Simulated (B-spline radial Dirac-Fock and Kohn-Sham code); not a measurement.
**Elastic scattering of 300 eV electrons by neutral berkelium**

Calculated with an atomic code on a B-spline grid, using relativistic (Dirac) partial waves in the static field of the Dirac-Fock atom with Furness-McCarthy exchange, without polarisation or absorption potentials.

The run's input, task.json:

```json
{"items": [{
  "Z": 97,
  "q": 0,
  "cfg": [[1, 0, 2], [2, 0, 2], [2, 1, 6], [3, 0, 2], [3, 1, 6], [3, 2, 10], [4, 0, 2], [4, 1, 6], [4, 2, 10], [4, 3, 14], [5, 0, 2], [5, 1, 6], [5, 2, 10], [5, 3, 9], [6, 0, 2], [6, 1, 6], [7, 0, 2]],
  "A": 247,
  "rrms": 5.8153,
  "do": "elastic",
  "energies": [[300, 0]],
  "theta": [0, 1, 2, 3, 5, 7, 10, 15, 20, 25, 30, 40, 50, 60, 70, 80, 90, 100, 110, 120, 130, 140, 150, 160, 170, 180]
}]}
```

Launch: `python xray2_run.py task.json out`

```tsv
θ (°)	dσ/dΩ (a₀²/sr)	Sherman function
0	166	0.000
1	162	-0.001
2	150	-0.001
3	133	-0.002
5	92.2	-0.004
7	55.8	-0.007
10	23.1	-0.014
15	7.15	-0.014
20	5.45	0.026
25	5.14	0.059
30	3.99	0.089
40	0.777	0.211
50	0.271	-0.419
60	1.34	-0.143
70	1.21	-0.074
80	0.325	0.067
90	0.0747	0.562
100	0.243	-0.012
110	0.186	-0.241
120	0.155	-0.327
130	0.365	-0.084
140	0.343	-0.024
150	0.0333	0.037
160	0.224	0.000
170	1.12	-0.002
180	1.68	0.000
```

The total elastic cross section is 17.3 a₀², the first transport cross section 4.92 a₀² and the second, weighted with (3/2) sin²θ, 6.89 a₀². The mean deflection is ⟨1 − cos θ⟩ = 0.284, and 8.9 % of the collisions scatter beyond 90°.

On this grid of angles the cross section has minima near 50°, 90°, 120°, 150°, from interference among the few low partial waves with large phase shifts.
